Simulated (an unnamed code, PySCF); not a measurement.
# Dy(HCOO)3 in two programs

Dy(HCOO)3 (singlet in the valence; each metal's 4f electrons, 9 of them, lie in its core potential, out of spins and levels), relaxed with PySCF 2.14.0, RKS PBE0, Dy lcecp-1-SVP with ECP55, O def2-SVP, C def2-SVP, H def2-SVP; non-relativistic Hamiltonian with scalar-relativistic core potentials where named; density fitting; no spin-orbit coupling:

```xyz
13

Dy    0.0000    0.0000    0.0000
O     2.0522    0.2417    1.0710
O     2.0522   -0.2417   -1.0710
C     2.6710    0.0000    0.0000
H     3.7809    0.0000    0.0000
O    -1.2354    1.6564    1.0710
O    -0.8168    1.8981   -1.0710
C    -1.3355    2.3132    0.0000
H    -1.8905    3.2744    0.0000
O    -0.8168   -1.8981    1.0710
O    -1.2354   -1.6564   -1.0710
C    -1.3355   -2.3132    0.0000
H    -1.8905   -3.2744    0.0000
```

There the HOMO–LUMO gap is 8.11 eV. The 4f levels lie in the core potential and are missing.

The same geometry by the unnamed code (PBE, PAW with the 4f shell of lanthanides and the 5f shell of actinides in the valence, a periodic box with 9 Å of vacuum; gaps over both spins; site moments in spheres, but by Gaussian weights under spin-orbit coupling, so that the two can't be compared; unpaired electrons at the start: 5, along z under spin-orbit coupling; the open shells may stand above their lowest state):

| spin-orbit coupling | U on f (eV) | gap (eV) | spin moment on Dy1 (μB) | orbital moment of its f shell (μB) | largest force component (eV/Å) |
| --- | --- | --- | --- | --- | --- |
| without | 0 | 0.43 | 4.82 | – | 0.90 |
| with | 0 | 0.54 | 4.62 | 2.26 | 0.90 |
| without | 5 | 3.33 | 4.91 | – | 0.91 |

Question: What does the run with spin-orbit coupling and with U = 5 eV give?

Answer: gap (eV): 3.34, spin moment on Dy1 (μB): 4.70, orbital moment of its f shell (μB): 2.22, largest force component (eV/Å): 0.91. It took 7.4 min on 4 threads of AMD EPYC 9R45 96-Core Processor (Zen 5), with other jobs on the host, peak memory 5.3 GiB.

Semilocal functionals tend to give orbital moments well under those of Hund's rules.

Without U the plane-wave gap ends on 4f levels, which the Gaussian run lacks; U moves filled and empty 4f levels apart, though the lowest empty ones can remain 4f.

The spin-orbit runs use fully relativistic datasets of their own, so changes of a few hundredths of an eV needn't come from the coupling.

An lcecp potential fixes the number of 4f electrons, so in runs with it no electron can move into or out of that shell.
